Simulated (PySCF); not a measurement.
- coordinates at the GFN2-xTB level
- PBE0/pcSseg-1 with gauge-including orbitals
- code: PySCF 2.14
- isolated molecule, rapidly exchanging positions averaged, non-relativistic Hamiltonian, one conformer

Chemical shifts δ = σref − σ; 1H, 13C vs TMS, all at this level. Shifts are as computed. Against solution values, carbons near 30 ppm lie about +3 ppm off and those near 130 ppm about +5 ppm; carbons on Cl a further +6 ppm. Of 1309 compounds with measured shifts, 239 miss one by over three times the rms of a fit or turn the order of signals round; such compounds aren't used in these exercises. Carbons bonded to Cl come out too deshielded.

Task: Order these molecules by the shift of their most deshielded carbon, lowest δ first.
A. [SiH3]O[C@]12C[C@H]1C2
B. C=CN([SiH3])[C@H](C)C#CC
C. C/N=C\C/C(C)=C1/C[SiH2]1

Result: A (55.0 ppm, three-membered-ring carbon), B (146.3 ppm, alkene carbon bearing nitrogen), C (168.6 ppm, C=N carbon).

Task: How many 13C and 1H signals does each give (equivalence by symmetry and fast rotation, but not about amide C–N or C=N bonds)? `[SiH3]O[C@]12C[C@H]1C2`, `Clc1ccc([SiH]2CC2)cc1`, `C=CN([SiH3])[C@H](C)C#CC`, `C/N=C\C/C(C)=C1/C[SiH2]1`

Result: [SiH3]O[C@]12C[C@H]1C2: 3 C, 4 H; Clc1ccc([SiH]2CC2)cc1: 5 C, 5 H; C=CN([SiH3])[C@H](C)C#CC: 7 C, 7 H; C/N=C\C/C(C)=C1/C[SiH2]1: 7 C, 6 H.

Cost: 4 timed runs behind this (PBE0/pcSseg-1 NMR shielding; inputs of 14 to 22 atoms) needed 8.6 s to 1.7 min of wall time each, on one thread of various AMD EPYC, Arm Neoverse and Intel Xeon processors. The hosts were shared with other jobs.
